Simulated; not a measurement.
Valence configurations of neutral roentgenium (all share [Rn]). Calculated with a radial shooting solver on a logarithmic mesh with Libxc functionals: Dirac Kohn-Sham, BLYP, spin-unpolarised, spherical densities, point nucleus; open shells are shared between the two j in proportion to 2j + 1. Order these by energy: 5f14 6d8 7s1 7p2; 5f14 6d8 7s2 7p1; 5f12 6d10 7s1 7p2; 5f14 6d9.5 7s0.5 7p1; 5f13 6d8 7s2 7p2; 5f14 6d9 7s1 7p1; 5f14 6d10 7p1; 5f14 6d10 7s1; 5f14 6d9 7s2; 5f13 6d9 7s2 7p1.

Answer. From the lowest, in eV above it: 5f14 6d9 7s2 0.000; 5f14 6d10 7s1 1.887; 5f14 6d8 7s2 7p1 6.924; 5f14 6d9 7s1 7p1 7.986; 5f14 6d9.5 7s0.5 7p1 8.695; 5f14 6d10 7p1 9.515; 5f14 6d8 7s1 7p2 15.981; 5f13 6d9 7s2 7p1 66.652; 5f13 6d8 7s2 7p2 76.594; 5f12 6d10 7s1 7p2 141.27. A standard periodic table (an extrapolation for this element) lists [Rn] 5f14 6d10 7s1 as the ground configuration; this level of theory puts 5f14 6d9 7s2 lower, by 1.887 eV. The energies are those of spherical spin-averaged densities, not of single terms.

Time and hardware: 10 timed runs behind this took 0.31 to 0.34 s of wall time each (median 0.33 s), on one thread (processor not recorded).
